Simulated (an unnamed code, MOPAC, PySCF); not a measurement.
Constitutional and geometric isomers with formula C3H7N. Gas-phase values, no solvent. One relaxed conformer stands for each flexible species; it need not be the lowest. Strings in code marks are SMILES.

Quantity: electronic energy of isomers of C3H7N relative to `CC(C)=N`, in kcal/mol. Semi-empirical values (MOPAC) are differences of heats of formation.

Level 1: B3LYP/cc-pVTZ // PBE0-D3(BJ)/def2-TZVP (unnamed code)
Level 2: PBE-D3(BJ)/def2-TZVP // PBE0-D3(BJ)/def2-TZVP (PySCF)
Level 3: HF/3-21G // PBE0-D3(BJ)/def2-TZVP (PySCF)
Level 4: PM3 // PBE0-D3(BJ)/def2-TZVP (MOPAC)

```
species                         level 1  level 2  level 3  level 4
------------------------------  -------  -------  -------  -------
`C=CNC` (C–C–N–C torsion 152°)     12.8     13.3     8.76     12.9
`C1CNC1`                           25.2     22.0     22.2     13.2
`C/C=N/C`                          7.19     7.75     7.11     4.74
`C=C(C)N`                          3.27     3.18     0.57     3.88
`C=CCN`                            13.4     14.1     10.4     11.4
```
